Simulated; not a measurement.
Values are calculated unless marked as measured or tabulated.
The radon ion Rn+, configuration [Hg] 6p5. Code: a radial shooting solver on a logarithmic mesh with Libxc functionals. Model: Dirac Kohn-Sham, PBE, spin-unpolarised, spherical densities, finite nucleus; open shells fill j = l - 1/2 first; Fermi nuclear charge, rms radius 5.6915 fm.

Normalised radial functions P(r) = r R(r) (large component), r in bohr:

```
   r/bohr * 5d3/2, o 6p3/2 (the largest magnitude, 1.11, reaches the edge; | marks zero, & curves that meet)
 0.001681                             &
 0.002278                             &
 0.003087                             &
  0.00415                             &
 0.005625                             &
 0.007623                             *o
  0.01033                             *o
  0.01389                             *o
  0.01882                             |*o
  0.02551                             | *o
  0.03458                             |  &
  0.04649                             | o  *
    0.063                             |o      *
  0.08539                           o |         *
   0.1157                         o   |        *
   0.1556                          o  | *
   0.2109                     *       | o
   0.2858               *             |     o
   0.3873                   *         |  o
   0.5207                         o   |     *
   0.7057                    o        |                     *
   0.9564                         o   |                          *
    1.296                             |       o           *
    1.743                             |          *    o
    2.362                             |   *            o
    3.201                             |*          o
    4.338                             *    o
    5.832                             * o
    7.904                             &
```

5d3/2: eigenvalue -57.700 eV, 2 radial nodes at r = 0.168, 0.473 bohr, <r> = 1.06 bohr, 90 % of the charge inside 1.56 bohr. 6p3/2: eigenvalue -14.748 eV, 4 radial nodes at r = 0.0677, 0.191, 0.448, 1.07 bohr, <r> = 2.44 bohr, 90 % of the charge inside 3.58 bohr.

The calculation behind this needed 0.13 s (wall time) on one thread (processor not recorded).
